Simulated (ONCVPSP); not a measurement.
# PBE ONCV dataset for scandium, scalar-relativistic all-electron reference.

Input for ONCVPSP 4.0.1:

```
# ATOM AND REFERENCE CONFIGURATION
# atsym  z   nc   nv     iexc    psfile
  Sc 21.00    3    4        4      upf
#
#   n    l    f
    1    0    2.00
    2    0    2.00
    2    1    6.00
    3    0    2.00
    3    1    6.00
    3    2    1.50
    4    0    1.50
#
# PSEUDOPOTENTIAL AND OPTIMIZATION
# lmax
    2
#
#   l,   rc,      ep,       ncon, nbas, qcut
    0    1.45    0.00    4    7    6.60
    1    1.40    0.00    4    8   10.90
    2    1.90    0.00    4    9    9.90
#
# LOCAL POTENTIAL
# lloc, lpopt,  rc(5),   dvloc0
    4    1    1.35   -1.00
#
# VANDERBILT-KLEINMAN-BYLANDER PROJECTORs
# l, nproj, debl
    0    2    0.90
    1    2    0.50
    2    2    3.90
#
# MODEL CORE CHARGE
# icmod, fcfact, rcfact
    3    5.25    1.20
#
# LOG DERIVATIVE ANALYSIS
# epsh1, epsh2, depsh
   -3.00    5.00    0.02
#
# OUTPUT GRID
# rlmax, drl
    6.00    0.01
#
# TEST CONFIGURATIONS
# ncnf
    4
# nvcnf
#   n    l    f
    4
    3    0    2.00
    3    1    6.00
    3    2    1.00
    4    0    2.00
#
    4
    3    0    2.00
    3    1    6.00
    3    2    1.00
    4    0    1.00
#
    4
    3    0    2.00
    3    1    6.00
    3    2    1.00
    4    0    0.00
#
    4
    3    0    2.00
    3    1    6.00
    3    2    0.00
    4    0    0.00
#
```

Command:

```bash
oncvpsp.x < Sc.dat > Sc.out
```

Resulting log (shortened: citation, most of the input echo, consistency checks and plot data are left out):

```
ONCVPSP  (Optimized Norm-Conservinng Vanderbilt PSeudopotential)
scalar-relativistic version 4.0.1

#   n    l    f        energy (Ha)
    1    0    2.00    -1.6153597E+02
    2    0    2.00    -1.7358696E+01
    2    1    6.00    -1.4196798E+01
    3    0    2.00    -1.9594441E+00
    3    1    6.00    -1.1758557E+00
    3    2    1.50    -7.6532366E-02
    4    0    1.50    -1.3967986E-01

Reference configufation results
  iterations    27
  all-electron total energy (Ha)   -7.64031405D+02

Begin loop to  construct optimized pseudo wave functions
and semi-local pseudopoentials for all angular momenta

Calculating optimized projector #   1

 for l=   0

    Fraction of norm inside rc  0.833741
    Optimizing pswf for qcut=   6.60 a_B^-1,  ecut=  21.79 Ha
    Residual kinetic energy error=  3.23D-04 Ha

    Energy error per electron        Cutoff
         Ha          eV             Ha
         0.01000     0.27211       14.35
         0.00100     0.02721       19.32
         0.00010     0.00272       45.48
         0.00001     0.00027       61.62

Calculating optimized projector #   2

 for l=   0

    Fraction of norm inside rc  0.030822
    Optimizing pswf for qcut=   6.60 a_B^-1,  ecut=  21.79 Ha
    Residual kinetic energy error=  7.32D-05 Ha

    Energy error per electron        Cutoff
         Ha          eV             Ha
         0.01000     0.27211        4.30
         0.00100     0.02721       15.82
         0.00010     0.00272       21.28
         0.00001     0.00027       37.68

WARNING wellstate: negative energy specified for n= 4 l=  1
WARNING scattering state with energy  0.25000000
WARNING will be used for the first projector

   Wellstate for l =  1  n =  4
     eigenvalue =   0.2500
     asymptotic potential =   0.7500
     half-point radius =  3.9310

Calculating optimized projector #   1

 for l=   1

    Fraction of norm inside rc  0.724829
    Optimizing pswf for qcut=  10.91 a_B^-1,  ecut=  59.49 Ha
    Residual kinetic energy error=  1.33D-08 Ha

    Energy error per electron        Cutoff
         Ha          eV             Ha
         0.01000     0.27211       12.37
         0.00100     0.02721       21.75
         0.00010     0.00272       36.49
         0.00001     0.00027       44.19

Calculating optimized projector #   2

 for l=   1

    Fraction of norm inside rc  0.075288
    Optimizing pswf for qcut=  10.91 a_B^-1,  ecut=  59.49 Ha
    Residual kinetic energy error=  5.06D-09 Ha

    Energy error per electron        Cutoff
         Ha          eV             Ha
         0.01000     0.27211       10.24
         0.00100     0.02721       14.59
         0.00010     0.00272       31.48
         0.00001     0.00027       41.60

   Wellstate for l =  2  n =  6
     eigenvalue =   3.8235
     asymptotic potential =   4.3235
     half-point radius =  3.6404

Calculating optimized projector #   1

 for l=   2

    Fraction of norm inside rc  0.558120
    Optimizing pswf for qcut=   9.89 a_B^-1,  ecut=  48.91 Ha
    Residual kinetic energy error=  1.24D-06 Ha

    Energy error per electron        Cutoff
         Ha          eV             Ha
         0.01000     0.27211       22.72
         0.00100     0.02721       29.05
         0.00010     0.00272       34.22
         0.00001     0.00027       38.84

Calculating optimized projector #   2

 for l=   2

    Fraction of norm inside rc  0.166078
    Optimizing pswf for qcut=   9.89 a_B^-1,  ecut=  48.91 Ha
    Residual kinetic energy error=  3.35D-07 Ha

    Energy error per electron        Cutoff
         Ha          eV             Ha
         0.01000     0.27211       28.89
         0.00100     0.02721       35.30
         0.00010     0.00272       40.32
         0.00001     0.00027       43.99

Construct Vanderbilt / Kleinmman-Bylander projectors

B matrix Hermiticity error, ll=   0
   1   2    1.0070E-04

  Orthonormal projector coefficients  8.7971E+00  1.4926E+00

B matrix Hermiticity error, ll=   1
   1   2    1.0859E-04

  Orthonormal projector coefficients  2.0602E+00 -2.1063E-01

B matrix Hermiticity error, ll=   2
   1   2    7.7260E-05

  Orthonormal projector coefficients -5.2257E+00 -1.2652E+00

Model core correction analysis
  based on d2Exc/dn_idn_j

d2excae - all-electron derivatives

   -4.078175D-02   -3.690547D-02   -1.975621D-02   -2.096825D-03
   -3.690592D-02   -3.475856D-02   -2.028038D-02   -2.655879D-03
   -1.975670D-02   -2.028071D-02   -1.959348D-02   -1.306470D-02
   -2.096263D-03   -2.654874D-03   -1.305849D-02   -3.091284D-02

d2excps - pseudofunction derivatives with no core correction

   -4.378220D-02   -3.831905D-02   -2.083465D-02   -2.390700D-03
   -3.831998D-02   -3.639311D-02   -2.177496D-02   -2.772428D-03
   -2.083515D-02   -2.177534D-02   -2.037639D-02   -1.307522D-02
   -2.390198D-03   -2.771438D-03   -1.306902D-02   -3.093534D-02

rms 2nd derivative error    1.206222E-03

rmatch, rhocmatch    0.5783   12.1660

Teter function model core charge with specified parameters

d2excps - pseudofunction derivatives with core correction

   -3.923718D-02   -3.679997D-02   -2.064586D-02   -2.033492D-03
   -3.680014D-02   -3.563109D-02   -2.168595D-02   -2.646974D-03
   -2.064631D-02   -2.168637D-02   -2.040861D-02   -1.305308D-02
   -2.032918D-03   -2.645981D-03   -1.304688D-02   -3.090814D-02

rms 2nd derivative error    7.655313E-04

Pseudoatom total energy  -46.605023

Diagnostic tests using Vanderbilt-Kleinman-Bylander pseudopotentials
  1 or more projectors used as specified by nproj input data

   l    rcore       rmatch      e in        delta e   norm test  slope test

   0   1.4528849   1.4969976  -1.9594441  -0.0000031   1.0000892   1.0000971
   0   1.4528849   1.4969976  -0.1396799   0.0000026   1.0000497   1.0000416

   1   1.4016620   1.4442195  -1.1758557  -0.0000087   1.0000877   1.0001074
   1   1.4016620   1.4442195   0.2500000  -0.0000000   1.0002041   1.0002041

   2   1.9016927   1.9594322  -0.0765324   0.0000003   1.0000144   1.0000131
   2   1.9016927   1.9594322   3.8234676   0.0000297   1.0000621   1.0000621

 Testing for bound ghosts
   n   l    E NL Schr. Eq   E Basis Diag.   E Cutoff

   1   0       -1.959447       -1.959409     89.49
   2   0       -0.139677        0.061601     89.49

   2   1       -1.175864       -1.175320    154.00

   3   2       -0.076532       -0.067536    122.42

 Testing for highly-localized positive-energy ghosts
       l    <radius>/rc     E Basis Diag.   E Cutoff

Test configuration 0

   n   l     f        eae           eps        diff
   1   0  2.0000 -161.53596804
   2   0  2.0000  -17.35869573
   2   1  6.0000  -14.19679801
   3   0  2.0000   -1.95944408   -1.95944723   -3.14D-06
   3   1  6.0000   -1.17585569   -1.17586440   -8.71D-06
   3   2  1.5000   -0.07653237   -0.07653202    3.50D-07
   4   0  1.5000   -0.13967986   -0.13967726    2.60D-06

    Total energies and differences
      AE_ref= -7.64031405D+02  AE_tst= -7.64031405D+02  dif=  0.00D+00
      PS_ref= -4.66050231D+01  PS_tst= -4.66050231D+01  dif= -8.53D-14
      PSP excitation error=  8.53D-14

Test configuration 1

   n   l     f        eae           eps        diff
   1   0  2.0000 -161.59672778
   2   0  2.0000  -17.43126625
   2   1  6.0000  -14.26828191
   3   0  2.0000   -2.02264824   -2.02195283    6.95D-04
   3   1  6.0000   -1.23568018   -1.23528750    3.93D-04
   3   2  1.0000   -0.11882432   -0.11839823    4.26D-04
   4   0  2.0000   -0.15372740   -0.15376354   -3.61D-05

    Total energies and differences
      AE_ref= -7.64031405D+02  AE_tst= -7.64056381D+02  dif= -2.50D-02
      PS_ref= -4.66050231D+01  PS_tst= -4.66301184D+01  dif= -2.51D-02
      PSP excitation error=  1.19D-04

Test configuration 2

   n   l     f        eae           eps        diff
   1   0  2.0000 -161.85843306
   2   0  2.0000  -17.68871219
   2   1  6.0000  -14.52609926
   3   0  2.0000   -2.27982166   -2.27941843    4.03D-04
   3   1  6.0000   -1.49277546   -1.49249326    2.82D-04
   3   2  1.0000   -0.36630113   -0.36587607    4.25D-04
   4   0  1.0000   -0.35748841   -0.35751656   -2.81D-05

    Total energies and differences
      AE_ref= -7.64031405D+02  AE_tst= -7.63802925D+02  dif=  2.28D-01
      PS_ref= -4.66050231D+01  PS_tst= -4.63766158D+01  dif=  2.28D-01
      PSP excitation error=  7.28D-05

Test configuration 3

   n   l     f        eae           eps        diff
   1   0  2.0000 -162.17493495
   2   0  2.0000  -17.99960394
   2   1  6.0000  -14.83746569
   3   0  2.0000   -2.58722222   -2.58734877   -1.27D-04
   3   1  6.0000   -1.79893168   -1.79887982    5.19D-05
   3   2  1.0000   -0.65823575   -0.65785109    3.85D-04

    Total energies and differences
      AE_ref= -7.64031405D+02  AE_tst= -7.63333718D+02  dif=  6.98D-01
      PS_ref= -4.66050231D+01  PS_tst= -4.59073430D+01  dif=  6.98D-01
      PSP excitation error=  6.52D-06

Test configuration 4

psatom: WARNING lschvkbb convergence error n,l,iter=   3   2   3
ea(ii),et,emin,emax -7.653202E-02 -8.418522E-02 -8.418522E-02 -8.418522E-02
run_config: WARNING for fully non-local PS atom, stg. 1
 WARNING no output for configuration 5
```

The run took about 3.3 s on one core of a shared server CPU.
